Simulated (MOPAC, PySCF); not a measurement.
[Pt(CO)3(S(CH3)2)], neutral singlet in the gas phase. 

Cartesian coordinates (Å):
```xyz
16

Pt     0.2513    -0.1867     0.0852
O     -0.4538    -0.1201    -2.9363
C     -0.2277    -0.1223    -1.7998
O      2.7408     1.4568     0.9517
C      1.7857     0.8721     0.6574
O     -0.0513    -2.9414     1.4918
C      0.0085    -1.8948     1.0021
C     -3.1012     1.2054    -0.1309
S     -1.7654     1.3461     1.1062
C     -1.1884     3.0433     0.7559
H     -2.7098     1.3710    -1.1477
H     -3.9037     1.9255     0.0992
H     -3.4901     0.1787    -0.0522
H     -0.8536     3.1278    -0.2903
H     -0.3361     3.2269     1.4281
H     -1.9926     3.7665     0.9702
```
Charge 0, multiplicity 1.

All levels are single points at this geometry (TPSS-D3(BJ)/def2-SVP); Pople sets use spherical d functions. Orbital energies aren't observables, and empty levels follow the basis.

BP86/6-31G* (LANL2DZ on Pt) in PySCF gives gap (eV) = 2.91.

Q: Estimate the gap (eV) from each of these levels: TPSSh-D3(BJ)/def2-TZVP in PySCF; B3LYP/6-311+G** (LANL2DZ on Pt) in PySCF; PBE/6-31G* (LANL2DZ on Pt) in PySCF; HF/6-31G* (LANL2DZ on Pt) in PySCF; PM6 in MOPAC.

A: 
```json
[
 {"level": "TPSSh-D3(BJ)/def2-TZVP in PySCF", "gap (eV)": "3.74"},
 {"level": "B3LYP/6-311+G** (LANL2DZ on Pt) in PySCF", "gap (eV)": "4.32"},
 {"level": "PBE/6-31G* (LANL2DZ on Pt) in PySCF", "gap (eV)": "2.91"},
 {"level": "HF/6-31G* (LANL2DZ on Pt) in PySCF", "gap (eV)": "10.55"},
 {"level": "PM6 in MOPAC", "gap (eV)": "7.13"}
]
```
